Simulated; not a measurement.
Reactions of CH$_{4}$MgS (`C[S][MgH]`).

Program: an electronic-structure code. Geometries: PBE0-D4/def2-TZVP. ΔE: electronic, gas phase. CBS: MP2 limit from def2 TZ/QZ plus the TZ coupled-cluster correction, frozen cores. This one scheme is used for every species, atoms too. DFT in def2-TZVPP. No spin–orbit coupling; open shells (•) take unrestricted orbitals. Bonds to As, Br, Ga, Ge, Mg, Se are less sure, by a few kJ/mol each and by 10 to 20 or more in all where they break to atoms, as the def2 sets lack core-valence functions. Scalar relativity is left out up to krypton. One conformer a species, not always the lowest.

```tsv
reaction	CCSD/CBS(def2) (eV)	ωB97X-V (eV)	CCSD(T)/CBS(def2) (eV)
`C[S][MgH]` + `CNC` → `C[N](C)[MgH]` + CH₃SH	0.72	0.74	0.70
`C[S][MgH]` + `[SiH3]O[AsH2]` → `[MgH][O][SiH3]` + `CS[AsH2]`	-0.99	-0.88	-0.99
`C[S][MgH]` + `[AlH2][N]([SiH3])[SiH3]` → `[MgH][N]([SiH3])[SiH3]` + `C[S][AlH2]`	0.05	0.11	0.04
`C[S][MgH]` + HCl → `[MgH][Cl]` + CH₃SH	-0.96	-0.98	-0.93
`C[S][MgH]` + `COBS` → `C[O][MgH]` + `CSBS`	0.38	0.41	0.36
`C[S][MgH]` + `O[SiH](Cl)[GeH3]` → `C[S][Mg][Cl]` + `O[SiH2][GeH3]`	-1.00	-0.91	-0.97
`C[S][MgH]` + H• → `C[S][Mg]`• + H₂	-1.54	-1.52	-1.55
`C[S][MgH]` + `[F][GaH][SeH]` → `C[Se][GaH][F]` + `[MgH][SH]`	-0.28	-0.27	-0.29
`C[S][MgH]` + `[OH]`• → `C[S][Mg]`• + H₂O	-2.19	-2.16	-2.26
`C[S][MgH]` + `O[SiH](Br)O[SiH3]` → `C[Si](O)(Br)O[SiH3]` + `[MgH][SH]`	-0.94	-0.94	-0.94
```

Largest T1 diagnostic: 0.013, for `CSBS`.

Wall times of runs on species here (2 to 13 atoms): PBE0-D4/def2-TZVPP single point (27 runs), 0.05 to 14 s each on 2 to 4 threads, plus one NVIDIA H100 GPU for one of the runs; PBE0-D4/def2-TZVP vibrational analysis (25 runs), 0.15 s to 3.9 min each on 2 to 4 threads. They ran on various AMD EPYC, Arm Neoverse and Intel Xeon processors (where recorded). Some hosts and some GPUs were shared with other jobs. The program was a development build.
